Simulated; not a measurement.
All-electron atom: the bismuth ion Bi17+ in [Kr] 4d10 4f14 5s2 5p4 (the NIST ground configuration).

Method: Dirac Kohn-Sham, PBE, spin-unpolarised, spherical densities, finite nucleus; open shells fill j = l - 1/2 first; Fermi nuclear charge, rms radius 5.5211 fm; computed with a radial shooting solver on a logarithmic mesh with Libxc functionals.

Energy parts (Ry):
total: -42952.0851
kinetic: 50203.5594
electron-nucleus: -107080.8316
Hartree: 14695.0695
exchange-correlation: -769.8823

Orbitals (lengths in bohr, moments of r in powers of bohr; <r^-3> diverges for s and p1/2; r(max) is where P^2 peaks):
| orbital | occ. | eigenvalue (Ry) | <r> | r(max) | <r^4> | <r^-3> |
|---|---|---|---|---|---|---|
| 1s1/2 | 2 | -6675.398 | 0.01580 | 0.009661 | 3.333e-07 | - |
| 2s1/2 | 2 | -1220.696 | 0.06578 | 0.05642 | 0.00004747 | - |
| 2p1/2 | 2 | -1174.505 | 0.05388 | 0.04119 | 0.00002788 | - |
| 2p3/2 | 4 | -1003.991 | 0.06292 | 0.04901 | 0.00004561 | 24420 |
| 3s1/2 | 2 | -314.7271 | 0.1709 | 0.1587 | 0.001707 | - |
| 3p1/2 | 2 | -293.7366 | 0.1614 | 0.1477 | 0.001474 | - |
| 3p3/2 | 4 | -255.5123 | 0.1779 | 0.1635 | 0.002115 | 5803 |
| 3d3/2 | 4 | -220.9496 | 0.1543 | 0.1268 | 0.001379 | 1021 |
| 3d5/2 | 6 | -212.8354 | 0.1593 | 0.1311 | 0.001535 | 828.7 |
| 4s1/2 | 2 | -92.27886 | 0.3759 | 0.3559 | 0.03665 | - |
| 4p1/2 | 2 | -83.10958 | 0.3765 | 0.3531 | 0.03833 | - |
| 4p3/2 | 4 | -73.62356 | 0.4105 | 0.3847 | 0.05366 | 1450 |
| 4d3/2 | 4 | -58.64929 | 0.4128 | 0.3750 | 0.06003 | 233.3 |
| 4d5/2 | 6 | -56.86466 | 0.4234 | 0.3845 | 0.06611 | 185.1 |
| 4f5/2 | 6 | -37.37606 | 0.4266 | 0.3371 | 0.08410 | 42.19 |
| 4f7/2 | 8 | -36.95506 | 0.4320 | 0.3414 | 0.08804 | 40.00 |
| 5s1/2 | 2 | -35.86052 | 0.7798 | 0.7486 | 0.6299 | - |
| 5p1/2 | 2 | -32.38840 | 0.8105 | 0.7738 | 0.7467 | - |
| 5p3/2 | 2 | -30.05131 | 0.8690 | 0.8341 | 0.9789 | 365.1 |

The highest occupied level is 5p3/2 at -408.87 eV. The electron density at the nucleus is 2.97e+06 e/bohr^3. For comparison, the ionisation energy in NIST's Atomic Spectra Database is 436 eV (theoretical). In exact Kohn-Sham theory the highest level is minus the ionisation energy, but local and semilocal functionals leave it too shallow, through self-interaction and a potential that decays too fast; potentials with the right tail come closer. Summed over all electrons, <r^2> = 11.59 bohr^2, which gives a Langevin (diamagnetic) susceptibility term of -9.18 x 10^-6 cm^3/mol.

Beside tabulated values, note that spin-unpolarised runs miss the spin-polarisation part of the exchange energy of open shells.

Time and hardware: the run behind this needed 0.15 s on one thread (processor not recorded).
